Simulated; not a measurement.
Q: Am III, 93 electrons, occupied as [Rn] 5f5 7s1 7p1 (not the ground configuration). All-electron calculation, scalar-relativistic Kohn-Sham, PBE, spin-unpolarised, spherical densities, finite nucleus; Fermi nuclear charge, rms radius 5.9048 fm. Program: a radial shooting solver on a logarithmic mesh with Libxc functionals. Some entries of the table are withheld. Estimate them.

| orbital | occ. | eigenvalue (eV) | <r^2> (bohr^2) |
|---|---|---|---|
| 1s | 2 | -125427.9 | 0.0002390 |
| 2s | 2 | -23768.91 | 0.003554 |
| 2p | 6 | -19538.17 | 0.003231 |
| 3s | 2 | -6084.903 | (1) |
| 3p | 6 | -4918.906 | 0.02471 |
| 3d | 10 | -3953.343 | (2) |
| 4s | 2 | -1600.108 | 0.1043 |
| 4p | 6 | -1219.478 | 0.1227 |
| 4d | 10 | -852.4995 | 0.1333 |
| 4f | 14 | -469.9336 | 0.1299 |
| 5s | 2 | -381.3057 | 0.4376 |
| 5p | 6 | -261.4970 | 0.5579 |
| 5d | 10 | -139.4263 | 0.7621 |
| 6s | 2 | -75.9157 | (3) |
| 6p | 6 | (4) | 3.041 |
| 5f | 5 | -28.4270 | 1.716 |
| 7s | 1 | -18.8623 | 11.13 |
| 7p | 1 | -12.8024 | 17.67 |

A: 
(1) 3s <r^2> (bohr^2): 0.02276
(2) 3d <r^2> (bohr^2): 0.02063
(3) 6s <r^2> (bohr^2): 2.042
(4) 6p eigenvalue (eV): -46.1104

Cost: the run behind this took 0.16 s on one thread (processor not recorded).
